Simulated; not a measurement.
Results of a calculation; reference values are marked as such.
Dispersion coefficients C6 (hartree bohr^6) between ground-configuration atoms and ions, from the Casimir-Polder integral (3/pi) of alpha_A(iw) alpha_B(iw). Code: a radial shooting solver on a logarithmic mesh with Libxc functionals. Model: scalar-relativistic Kohn-Sham, LDA (Slater exchange, VWN5 correlation), spin-polarised, spherical densities, finite nucleus; open shells are filled with parallel spins first (spin-orbit coupling, left out, can overturn this in heavy ions); Fermi nuclear charge, rms radius of each element as measured or else 0.836 A^(1/3) + 0.57 fm. Response by self-consistent Sternheimer equations with the Hartree and adiabatic LDA kernel, the relativistic mass of each level held fixed and spin-orbit coupling left out. For heavy and open-shell atoms this level of theory can miss by tens of per cent.

C6,Tc3+,Be,Ga,Sb,N
Tc3+,25.50,,,,
Be,57.62,263.6,,,
Ga,85.90,355.6,485.5,,
Sb,99.20,354.3,491.6,518.3,
N,25.42,73.89,105.6,116.6,27.98

Static polarisabilities (bohr^3): Tc3+ ([Kr] 4d4) 5.572, Be ([He] 2s2) 43.77, Ga ([Ar] 3d10 4s2 4p1) 59.45, Sb ([Kr] 4d10 5s2 5p3) 47.25, N ([He] 2s2 2p3) 8.184. The combination rule 2 Ca Cb / ((alpha_b/alpha_a) Ca + (alpha_a/alpha_b) Cb) gives 57.48 for Tc3+-Be, against 57.62 from the integral.

Time and hardware: 5 timed runs behind this took 0.17 to 1.4 s of wall time each (median 0.93 s), on one thread (processor not recorded).
